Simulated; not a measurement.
`C[O][AlH][CH2]F` + NH₃ → `C[O][AlH][NH2]` + fluoromethane  (ligand exchange at the Al–C bond)

Gas-phase electronic energies from the program, PBE0-D4/def2-TZVP geometries. CBS: MP2 limit from def2 TZ/QZ plus the TZ coupled-cluster correction, frozen cores. This one scheme is used for every species. DFT in def2-TZVPP. B3LYP here is the variant with VWN-RPA as its local correlation; programs differ in this. One conformer a species, not always the lowest.

```csv
level,ΔE (kJ/mol),difference from CCSD(T)/CBS
PBE-D4,-103.6,11.5
r2SCAN-D4,-114.4,0.7
PBE0-D4,-109.6,5.5
B3LYP-D4,-112.7,2.4
ωB97X-V,-112.1,3.0
ωB97M-V,-111.3,3.8
B2PLYP,-117.2,-2.1
PBE,-104.9,10.2
r2SCAN,-114.9,0.2
PBE0,-110.8,4.3
B3LYP,-114.6,0.5
HF/def2-TZVPP,-128.4,-13.3
MP2/def2-TZVPP,-120.5,-5.4
SCS-MP2/def2-TZVPP,-121.1,-6.0
CCSD/def2-TZVPP,-118.0,-2.9
CCSD(T)/def2-TZVPP,-116.1,-1.0
HF/def2-QZVPP,-129.3,-14.2
MP2/def2-QZVPP,-120.3,-5.2
SCS-MP2/def2-QZVPP,-121.0,-5.9
HF/CBS(def2),-129.4,-14.3
MP2/CBS(def2),-119.5,-4.4
CCSD/CBS(def2),-117.0,-1.9
CCSD(T)/CBS,-115.1,0
```

Largest T1 diagnostic among the species: 0.012.

In def2-TZVPP, CCSD(T) changes the Hartree–Fock value by +12.2 kJ/mol (the triples alone add +1.9 kJ/mol) and MP2 changes it by +7.8 kJ/mol. From PBE to PBE0 (25 % exact exchange), in def2-TZVPP and without D4, ΔE moves by −5.9 kJ/mol.

CCSD(T)/CBS has its own doubt, a few kJ/mol and more with outer-core shells, so smaller differences from it don't rank the levels.

Wall times of runs on species here (4 to 11 atoms): PBE-D4/def2-TZVPP single point (4 runs), 0.7 to 7 s each; PBE0-D4/def2-TZVP relaxation (4 runs), 2.4 to 83 s each. They ran on 2 to 4 threads of AMD EPYC 7R13 or Arm Neoverse N1 (where recorded). Some hosts were shared with other jobs. The program was a development build.
